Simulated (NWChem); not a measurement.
System: C₂H₉InO; SMILES of its parts COC.[InH3]

NWChem printed, in part:

```
             Northwest Computational Chemistry Package (NWChem) 7.3.0
             --------------------------------------------------------

 C1  symmetry detected

                             Geometry "geometry" -> ""
                             -------------------------

 Output coordinates in angstroms (scale by  1.889725989 to convert to a.u.)

  No.       Tag          Charge          X              Y              Z
 ---- ---------------- ---------- -------------- -------------- --------------
    1 In                  49.0000    -0.00012041    -0.96736534     0.00140633
    2 H                    1.0000    -1.51705599    -1.17194237    -0.82510875
    3 H                    1.0000     1.50294013    -1.17539767    -0.84918373
    4 H                    1.0000     0.01415056    -0.98557878     1.74441355
    5 C                    6.0000     1.18281602     2.12814442     0.06518544
    6 O                    8.0000    -0.00014890     1.41603575    -0.21433719
    7 C                    6.0000    -1.18213258     2.12975364     0.06524506
    8 H                    1.0000     1.25568774     2.37774395     1.13878884
    9 H                    1.0000     2.02910583     1.48845248    -0.21676209
   10 H                    1.0000     1.22030889     3.05980087    -0.52562212
   11 H                    1.0000    -1.21739126     3.06245957    -0.52403404
   12 H                    1.0000    -1.25554254     2.37776550     1.13919005
   13 H                    1.0000    -2.02921260     1.49192351    -0.21847732

 Effective nuclear repulsion energy (a.u.)     363.2180240261

                                 NWChem DFT Module
                                 -----------------

 Summary of "ao basis" -> "ao basis" (spherical)
 ------------------------------------------------------------------------------
       Tag                 Description            Shells   Functions and Types
 ---------------- ------------------------------  ------  ---------------------
 In                        def2-svpd                12       32   5s4p3d
 H                         def2-svpd                 4        8   2s2p
 C                         def2-svpd                 8       20   4s2p2d
 O                         def2-svpd                 9       23   4s3p2d

            General Information
            -------------------
          SCF calculation type: DFT
          Wavefunction type:  closed shell.
          No. of atoms     :    13
          No. of electrons :    50
           Alpha electrons :    25
            Beta electrons :    25
          Charge           :     0
          Spin multiplicity:     1
          Use of symmetry is: off; symmetry adaption is: off
          Maximum number of iterations: 200
          AO basis - number of functions:   167
                     number of shells:    73
          Convergence on energy requested:  1.00D-06
          Convergence on density requested:  1.00D-05
          Convergence on gradient requested:  5.00D-04

              XC Information
              --------------
                    Becke 1988 Exchange Functional  1.000
              Lee-Yang-Parr Correlation Functional  1.000

             Grid Information
             ----------------
          Grid used for XC integration:  medium
          Radial quadrature: Mura-Knowles
          Angular quadrature: Lebedev.
          Tag              B.-S. Rad. Rad. Pts. Rad. Cut. Ang. Pts.
          ---              ---------- --------- --------- ---------
          In                  1.55      123          12.0       590
          H                   0.35       45          14.0       434
          C                   0.70       49          13.0       434
          O                   0.60       49          12.0       434
          Grid pruning is: on
          Number of quadrature shells:   675
          Spatial weights used:  Erf1

      Superposition of Atomic Density Guess
      -------------------------------------

 Sum of atomic energies:        -372.48662247

      Non-variational initial energy
      ------------------------------

 Total energy =    -345.517594
 1-e energy   =    -961.203240
 2-e energy   =     405.335764
 HOMO         =      -0.323939
 LUMO         =       0.010947

   convergence    iter        energy       DeltaE   RMS-Dens  Diis-err
 ---------------- ----- ----------------- --------- --------- ---------
 d= 0,ls=0.0,diis     1   -346.6343391508 -5.57D+02  1.39D-02  4.95D-01
  Resetting Diis
 d= 0,ls=0.0,diis     2   -346.6505215359 -1.62D-02  3.56D-03  4.18D-01
 d= 0,ls=0.0,diis     3   -346.6817016038 -3.12D-02  3.34D-03  1.40D-01
 d= 0,ls=0.0,diis     4   -346.6334891439  4.82D-02  2.35D-03  6.63D-01
 d= 0,ls=0.0,diis     5   -346.6939329099 -6.04D-02  2.77D-04  3.11D-03
 d= 0,ls=0.0,diis     6   -346.6943308028 -3.98D-04  5.67D-05  8.12D-05
 d= 0,ls=0.0,diis     7   -346.6943408486 -1.00D-05  1.07D-05  2.23D-06
 d= 0,ls=0.0,diis     8   -346.6943411082 -2.60D-07  4.20D-06  2.00D-07

         Total DFT energy =     -346.694341108239
      One electron energy =     -964.101808780314
           Coulomb energy =      446.337365045876
    Exchange-Corr. energy =      -39.279779937041
 Nuclear repulsion energy =      210.349882563239

 Numeric. integr. density =       49.999975282290

                       DFT Final Molecular Orbital Analysis
                       ------------------------------------

 Vector   23  Occ=2.000000D+00  E=-2.624657D-01
              MO Center=  8.3D-04,  1.7D+00, -6.3D-02, r^2= 2.5D+00
   Bfn.  Coefficient  Atom+Function         Bfn.  Coefficient  Atom+Function
  ----- ------------  ---------------      ----- ------------  ---------------
    83      0.512620   6 O  pz               86      0.347249   6 O  pz
   120     -0.180545   8 H  s               152     -0.180673  12 H  s
    82     -0.171496   6 O  py              136      0.164186  10 H  s
   144      0.163986  11 H  s                63     -0.139590   5 C  pz
   106     -0.139592   7 C  pz               85     -0.121898   6 O  py

 Vector   24  Occ=2.000000D+00  E=-2.288857D-01
              MO Center= -1.7D-02, -1.1D+00, -5.9D-01, r^2= 3.3D+00
   Bfn.  Coefficient  Atom+Function         Bfn.  Coefficient  Atom+Function
  ----- ------------  ---------------      ----- ------------  ---------------
    12      0.392630   1 In px               33     -0.326172   2 H  s
    41      0.322641   3 H  s                21     -0.153283   1 In d  1
    15      0.148368   1 In px               34     -0.136528   2 H  s
    42      0.135204   3 H  s                 9     -0.116309   1 In px
   145     -0.110937  11 H  s               137      0.110328  10 H  s

 Vector   25  Occ=2.000000D+00  E=-2.248168D-01
              MO Center=  1.6D-02, -9.0D-01,  6.4D-01, r^2= 3.5D+00
   Bfn.  Coefficient  Atom+Function         Bfn.  Coefficient  Atom+Function
  ----- ------------  ---------------      ----- ------------  ---------------
    14      0.374741   1 In pz               49      0.373212   4 H  s
    41     -0.184259   3 H  s                33     -0.178298   2 H  s
    17      0.156598   1 In pz               50      0.152638   4 H  s
    20     -0.142279   1 In d  0             83     -0.140297   6 O  pz
    80      0.116432   6 O  s                11     -0.111798   1 In pz

 Vector   26  Occ=0.000000D+00  E=-3.922852D-02
              MO Center=  8.3D-05, -7.2D-01,  3.1D-02, r^2= 6.7D+00
   Bfn.  Coefficient  Atom+Function         Bfn.  Coefficient  Atom+Function
  ----- ------------  ---------------      ----- ------------  ---------------
    80      0.769023   6 O  s                16     -0.629785   1 In py
    13     -0.500993   1 In py               60     -0.349827   5 C  s
   103     -0.349650   7 C  s               137      0.289175  10 H  s
   145      0.289535  11 H  s                59     -0.280600   5 C  s
   102     -0.279849   7 C  s                79      0.252844   6 O  s

 Vector   27  Occ=0.000000D+00  E=-1.409877D-02
              MO Center= -1.2D-04,  6.5D-01,  1.0D-01, r^2= 1.4D+01
   Bfn.  Coefficient  Atom+Function         Bfn.  Coefficient  Atom+Function
  ----- ------------  ---------------      ----- ------------  ---------------
     4      1.429490   1 In s                60     -1.305832   5 C  s
   103     -1.307989   7 C  s                 5     -1.162182   1 In s
    80      1.139213   6 O  s               102     -0.779593   7 C  s
    59     -0.775218   5 C  s               137      0.612733  10 H  s
   145      0.611698  11 H  s               121      0.385479   8 H  s

 Vector   28  Occ=0.000000D+00  E= 8.042830D-03
              MO Center= -1.2D-03,  8.7D-01, -8.2D-02, r^2= 1.1D+01
   Bfn.  Coefficient  Atom+Function         Bfn.  Coefficient  Atom+Function
  ----- ------------  ---------------      ----- ------------  ---------------
    80      1.860254   6 O  s                60     -1.486909   5 C  s
   103     -1.489686   7 C  s                 4     -1.213352   1 In s
   137      1.071320  10 H  s               145      1.073622  11 H  s
    59     -1.010301   5 C  s               102     -1.008890   7 C  s
     5      0.561189   1 In s               142     -0.384855  10 H  py

     Multipole analysis of the density
     ---------------------------------

     L   x y z        total         alpha         beta         nuclear
     -   - - -        -----         -----         ----         -------
     0   0 0 0      0.000000    -25.000000    -25.000000     50.000000

     1   1 0 0     -0.000028     -0.003199     -0.003199      0.006371
     1   0 1 0      1.493836    -24.845858    -24.845858     51.185552
     1   0 0 1      0.087878      0.081145      0.081145     -0.074412

     2   2 0 0    -35.093419    -81.287965    -81.287965    127.482510
     2   1 1 0      0.002733      0.011576      0.011576     -0.020419
     2   1 0 1     -0.000687     -0.000242     -0.000242     -0.000204
     2   0 2 0    -29.376055   -243.768658   -243.768658    458.161261
     2   0 1 1      0.119729     -1.743596     -1.743596      3.606920
     2   0 0 2    -37.852192    -33.395513    -33.395513     28.938833

            General Information
            -------------------
          SCF calculation type: DFT
          Wavefunction type:  closed shell.
          No. of atoms     :    13
          No. of electrons :    50
           Alpha electrons :    25
            Beta electrons :    25
          Charge           :     0
          Spin multiplicity:     1
          Use of symmetry is: off; symmetry adaption is: off
          Maximum number of iterations: 200
          AO basis - number of functions:   167
                     number of shells:    73
          Convergence on energy requested:  1.00D-06
          Convergence on density requested:  1.00D-05
          Convergence on gradient requested:  5.00D-04

              XC Information
              --------------
                    Becke 1988 Exchange Functional  1.000
              Lee-Yang-Parr Correlation Functional  1.000

             Grid Information
             ----------------
          Grid used for XC integration:  medium
          Radial quadrature: Mura-Knowles
          Angular quadrature: Lebedev.
          Tag              B.-S. Rad. Rad. Pts. Rad. Cut. Ang. Pts.
          ---              ---------- --------- --------- ---------
          In                  1.55      123          12.0       590
          H                   0.35       45          14.0       434
          C                   0.70       49          13.0       434
          O                   0.60       49          12.0       434
          Grid pruning is: on
          Number of quadrature shells:   675
          Spatial weights used:  Erf1

          Convergence Information
          -----------------------
          Convergence aids based upon iterative change in
          total energy or number of iterations.
          Levelshifting, if invoked, occurs when the
          HOMO/LUMO gap drops below (HL_TOL):  1.00D-02
          DIIS, if invoked, will attempt to extrapolate
          using up to (NFOCK):  3 stored Fock matrices.

                    Damping( 0%)  Levelshifting(0.5)       DIIS
                  --------------- ------------------- ---------------
          dE  on:    start            ASAP                start
          dE off:    2 iters        200 iters           200 iters

                            NWChem DFT Gradient Module
                            --------------------------

  charge          =   0.00
  wavefunction    = closed shell

                         DFT ENERGY GRADIENTS

    atom               coordinates                        gradient
                 x          y          z           x          y          z
   1 In     -0.000228  -1.828055   0.002658    0.000007   0.005574  -0.000362
   2 H      -2.866820  -2.214650  -1.559229    0.003455   0.000375   0.001831
   3 H       2.840145  -2.221180  -1.604725   -0.003422   0.000376   0.001884
   4 H       0.026741  -1.862474   3.296464   -0.000030  -0.000037  -0.003984
   5 C       2.235198   4.021610   0.123183   -0.014112  -0.006281  -0.002023
   6 O      -0.000281   2.675920  -0.405039    0.000003   0.011446   0.007159
   7 C      -2.233907   4.024651   0.123295    0.014101  -0.006297  -0.002026
   8 H       2.372906   4.493285   2.151999    0.000116  -0.000873  -0.004030
   9 H       3.834454   2.812767  -0.409621   -0.002600   0.001745   0.000775
  10 H       2.306049   5.782185  -0.993282    0.000199  -0.003449   0.002015
  11 H      -2.300536   5.787209  -0.990281   -0.000203  -0.003447   0.002014
  12 H      -2.372631   4.493325   2.152757   -0.000118  -0.000876  -0.004031
  13 H      -3.834656   2.819327  -0.412862    0.002605   0.001744   0.000777
```

Level: BLYP/def2-SVPD with def2 effective core potentials on In. Structure relaxed at the PBE0/def2-SVP level. No frequency run checked for a minimum. def2 effective core potentials on In; no spin-orbit coupling.

Task: Reconstruct the input file.

Result: One answer among several that fit: the input that was run:
```
start job
memory heap 200 mb stack 900 mb global 1100 mb
geometry units angstroms noautoz
  In     0.006672    -1.020333    -0.018733
  H     -1.500900    -1.207621    -0.866213
  H      1.519174    -1.199168    -0.859166
  H      0.003190    -1.086686     1.723161
  C      1.176483     2.076611     0.142720
  O     -0.000699     1.368106    -0.168569
  C     -1.188330     2.069415     0.118386
  H      1.237371     2.296696     1.223502
  H      2.028168     1.448115    -0.148024
  H      1.216283     3.024382    -0.421717
  H     -1.221297     3.017922    -0.445246
  H     -1.273712     2.287359     1.197954
  H     -2.029902     1.436526    -0.191579
end
basis spherical
  In library def2-svpd
  H library def2-svpd
  C library def2-svpd
  O library def2-svpd
end
ecp
  In library def2-ecp
end
dft
  xc becke88 lyp
  iterations 200
  convergence diis 3
end
task dft gradient
```
